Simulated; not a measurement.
U3+, 89 electrons, occupied as [Rn] 5f3.

All-electron calculation, Dirac Kohn-Sham, PBEsol, spin-unpolarised, spherical densities, point nucleus; open shells fill j = l - 1/2 first. Program: a radial shooting solver on a logarithmic mesh with Libxc functionals.

Energy parts (hartree):
part                       energy
total                 -28074.6684
kinetic                34453.5164
electron-nucleus      -72455.8643
Hartree                10398.8204
exchange-correlation    -471.1408

Orbitals (lengths in bohr, moments of r in powers of bohr; r(max) is where P^2 peaks):
orbital  occ.  eigenvalue (hartree)   <1/r>       <r^4>    r(max)      <r>
1s1/2       2             -4256.325   123.0   1.955e-07  0.008112  0.01364
2s1/2       2             -795.5501   31.08  0.00002655   0.04853  0.05650
2p1/2       2             -766.9978   30.96  0.00001521   0.03464  0.04577
2p3/2       4             -626.3258   22.78  0.00002873   0.04358  0.05600
3s1/2       2             -201.4056   11.30   0.0009451    0.1370   0.1471
3p1/2       2             -188.4669   11.19   0.0008024    0.1268   0.1383
3p3/2       4             -156.0555   9.028    0.001276    0.1446   0.1567
3d3/2       4             -135.6336   8.933   0.0008075    0.1112   0.1351
3d5/2       6             -129.0601   8.497   0.0009221    0.1159   0.1405
4s1/2       2             -51.90579   4.841     0.01921    0.3049   0.3200
4p1/2       2             -46.08654   4.726     0.01959    0.3009   0.3184
4p3/2       4             -37.63339   3.981     0.02989    0.3355   0.3550
4d3/2       4             -28.38513   3.802     0.03140    0.3232   0.3517
4d5/2       6             -26.83139   3.649     0.03529    0.3332   0.3627
4f5/2       6             -14.67535   3.382     0.03779    0.2834   0.3521
4f7/2       8             -14.27062   3.324     0.04000    0.2877   0.3575
5s1/2       2             -12.16331   2.146      0.3485    0.6340   0.6676
5p1/2       2              -9.90714   2.033      0.4203    0.6526   0.6949
5p3/2       4              -7.90517   1.757      0.6482    0.7247   0.7743
5d3/2       4              -4.61291   1.533       1.113    0.7842   0.8687
5d5/2       6              -4.31669   1.476       1.267    0.8080   0.8970
5f5/2       3              -0.95077  0.9449       11.40     1.053    1.402
5f7/2       0              -0.91877  0.9220       12.63     1.074    1.437
6s1/2       2              -2.57522  0.9066       8.241     1.351    1.469
6p1/2       2              -1.92012  0.8059       12.98     1.474    1.633
6p3/2       4              -1.58312  0.6973       21.16     1.663    1.846

The highest occupied level is 5f5/2 at -25.872 eV. For comparison, the ionisation energy in NIST's Atomic Spectra Database is 37 eV (measured). In exact Kohn-Sham theory the highest level is minus the ionisation energy, but local and semilocal functionals leave it too shallow, through self-interaction and a potential that decays too fast; potentials with the right tail come closer. Summed over all electrons, <r^2> = 51.92 bohr^2, which gives a Langevin (diamagnetic) susceptibility term of -41.1 x 10^-6 cm^3/mol. The density falls to 0.001 e/bohr^3 at r = 3.60 bohr.

Beside tabulated values, note that spin-unpolarised runs miss the spin-polarisation part of the exchange energy of open shells.

Run time: the run behind this took 0.29 s (wall time) on one thread (processor not recorded).
